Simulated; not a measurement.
Species: C3H3N2, net charge -1, singlet state. It need not be the lowest isomer of its formula. Whether it binds its extra electron was not tested at this geometry. 
Coordinates optimised at B3LYP-D3(BJ)/def2-TZVP:
```xyz
8

C      0.2076    -1.2792     0.3168
C      1.1271    -0.2170     0.0242
N      0.5941     0.9833    -0.2639
N     -0.7311     0.7434    -0.1676
C     -0.9791    -0.5749     0.1713
H      2.2126    -0.2764     0.0098
H     -1.3727     1.4993    -0.3408
H     -2.0149    -0.8840     0.2772
```
Charge -1, spin multiplicity 1.

Total electronic energies in hartree. Correlated levels leave the core frozen unless marked. Spin-orbit coupling is left out. No relativistic terms. CBS marks a two-point X^-3 extrapolation of the correlation energy; Hartree-Fock from the larger set.

The Hartree-Fock reference is unstable (checked in the largest basis), which strains HF and MP2. 

| level | program | energy (Eh) |
|---|---|---|
| PBE-D3(BJ)/def2-TZVPD | unnamed code + dftd3 | -225.38469 |
| revPBE/def2-TZVPD | unnamed code | (withheld) |
| PBE0-D3(BJ)/def2-TZVPD | unnamed code + dftd3 | -225.38413 |
| BHLYP/def2-TZVPD | unnamed code | -225.49422 |
| MP2/cc-pV5Z | unnamed code | -225.21667 |
| RI-MP2/aug-cc-pVQZ | unnamed code | -225.20029 |
| SCS-MP2/6-31G* | unnamed code | -224.80409 |
| CCSD(T)/STO-3G | unnamed code | -221.48981 |
| CCSD(T)/CBS(aug-cc-pVTZ,aug-cc-pVQZ) | unnamed code | -225.2759 |

**Question.** Some entries are withheld; supply them.

**Answer.** 
- revPBE/def2-TZVPD, energy (Eh): -225.58864
